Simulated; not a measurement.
All-electron atom: Cf II in [Rn] 5f10 7s1. Calculated with a radial shooting solver on a logarithmic mesh with Libxc functionals: scalar-relativistic Kohn-Sham, PBEsol, spin-polarised, spherical densities, point nucleus; open shells are filled with parallel spins first (spin-orbit coupling, left out, can overturn this in heavy ions).

Local quantities along the radius. ELF = 1/(1 + alpha^2) is the electron localisation function; alpha = (tau - tau_W)/tau_unif compares the Pauli kinetic energy density with that of the uniform gas (summed over spins). tau is taken from the large components.

| r (bohr) | ELF | alpha |
|---|---|---|
| 0.0009641 | 1.000 | 0.01923 |
| 0.001328 | 0.999 | 0.02345 |
| 0.001828 | 0.999 | 0.03005 |
| 0.002518 | 0.998 | 0.04112 |
| 0.00344 | 0.996 | 0.06066 |
| 0.004737 | 0.990 | 0.1008 |
| 0.006524 | 0.965 | 0.1913 |
| 0.008913 | 0.858 | 0.4061 |
| 0.01227 | 0.553 | 0.8987 |
| 0.0169 | 0.337 | 1.403 |
| 0.02328 | 0.469 | 1.065 |
| 0.0318 | 0.712 | 0.6365 |
| 0.04379 | 0.702 | 0.6515 |
| 0.06031 | 0.401 | 1.222 |
| 0.08239 | 0.451 | 1.104 |
| 0.1135 | 0.701 | 0.6528 |
| 0.1563 | 0.438 | 1.133 |
| 0.2152 | 0.440 | 1.128 |
| 0.294 | 0.714 | 0.6327 |
| 0.4048 | 0.402 | 1.221 |
| 0.5575 | 0.467 | 1.068 |
| 0.7616 | 0.611 | 0.7981 |
| 1.049 | 0.436 | 1.137 |
| 1.444 | 0.517 | 0.9660 |
| 1.989 | 0.421 | 1.173 |
| 2.718 | 0.169 | 2.214 |
| 3.742 | 0.247 | 1.746 |
| 5.154 | 0.541 | 0.9203 |
| 7.041 | 0.489 | 1.023 |
| 9.696 | 0.063 | 3.850 |

On this mesh the ELF has minima near r = 0.017, 0.071, 0.18, 0.48, 1.0, 3.2 bohr, which separate the shells, and maxima near 0.037 (0.75), 0.11 (0.70), 0.29 (0.71), 0.65 (0.63), 1.4 (0.52), 6.0 (0.58).

Cost: the run behind this needed 0.41 s of wall time on one thread of Arm Neoverse V2. The host was shared with other jobs, which can slow a run.
